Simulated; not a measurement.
All-electron atom: the californium ion Cf4+ in [Hg] 5f8 6p4 6d2 (not the ground configuration).

Calculated with a radial shooting solver on a logarithmic mesh with Libxc functionals: scalar-relativistic Kohn-Sham, PW91, spin-polarised, spherical densities, point nucleus; open shells are filled with parallel spins first (spin-orbit coupling, left out, can overturn this in heavy ions).

Energy parts (eV):
total: -896431.61
kinetic: 1088919.97
electron-nucleus: -2296450.07
Hartree: 325553.36
exchange-correlation: -14454.87

Orbitals (lengths in bohr, moments of r in powers of bohr; r(90%) holds 90 % of the orbital's charge):
orbital  occ.  eigenvalue (eV)  r(90%)
1s up       1        -135898.6  0.0231
1s down     1        -135898.5  0.0231
2s up       1        -26086.12  0.0813
2s down     1        -26085.98  0.0813
2p up       3        -21121.31  0.0809
2p down     3        -21121.15  0.0809
3s up       1        -6756.524   0.197
3s down     1        -6755.579   0.197
3p up       3        -5400.254   0.210
3p down     3        -5399.249   0.210
3d up       5        -4346.166   0.198
3d down     5        -4345.337   0.198
4s up       1        -1822.235   0.412
4s down     1        -1821.532   0.412
4p up       3        -1380.890   0.453
4p down     3        -1380.279   0.453
4d up       5        -979.6649   0.479
4d down     5        -978.9822   0.479
4f up       7        -568.9100   0.485
4f down     7        -567.9196   0.485
5s up       1        -456.9235   0.829
5s down     1        -453.9015   0.827
5p up       3        -316.6731   0.946
5p down     3        -312.9254   0.943
5d up       5        -180.6626    1.12
5d down     5        -176.2418    1.11
5f up       7         -55.7849    1.65
5f down     1         -50.5297    1.65
6s up       1        -106.7621    1.77
6s down     1        -101.0722    1.78
6p up       3         -71.1898    2.17
6p down     1         -65.7347    2.20
6d up       2         -38.8380    2.97
6d down     0         -34.6784    3.12

The highest occupied level is 6d up at -38.838 eV. The density falls to 0.001 e/bohr^3 at r = 3.55 bohr. Spin moment in Bohr magnetons: 10. Summed over all electrons, <r^2> = 48.63 bohr^2, which gives a Langevin (diamagnetic) susceptibility term of -38.5 x 10^-6 cm^3/mol.

Time and hardware: the run behind this took 0.34 s on one thread (processor not recorded).
